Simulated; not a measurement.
The numbers below are computed, except where a source is named.
Question: Numerical settings for neutral radon, [Rn]. Level of theory: scalar-relativistic Kohn-Sham, PBE, spin-polarised, spherical densities, finite nucleus; Fermi nuclear charge, rms radius 5.6915 fm (a radial shooting solver on a logarithmic mesh with Libxc functionals). The defaults (mesh step 0.008 in ln r, mesh end at 40 bohr or more with all orbitals vanishing there, Anderson mixing 0.5 over 9 steps, residual threshold near 1e-9 with the energy settled to 1e-9 hartree or 1e-11 of itself, here a cap of 70 iterations) give E = -23547.384 hartree and 6p at -7.717 eV in 14 iterations. Times are rough (one thread of a shared host). One setting is changed at a time: mesh step in ln r 0.012; mesh step in ln r 0.12; mesh step in ln r 0.05; mesh end (bohr) 12; mesh end (bohr) 3; residual threshold 1e-05; residual threshold 1e-13; mixing 0.01; linear mixing, mixing 0.5; linear mixing, mixing 0.8; mixing history 20; iteration cap 2. Which runs fail to converge, and which converge to a wrong energy?

Answer: Not converged within the cap: mesh step in ln r 0.12; linear mixing, mixing 0.8; iteration cap 2. Settled on a wrong energy, with an occupied level pushed above zero by the early mesh end: mesh end (bohr) 3 (+3.09 hartree). Apart from these: no run marked as converged misses the energy by more than 1 mhartree.

Time and hardware: 13 timed runs behind this (4 unconverged or failed) lasted 0.01 to 3 s of wall time each (median 0.27 s), on one thread of Arm Neoverse V2. The machines were shared with other jobs, which can slow a run.
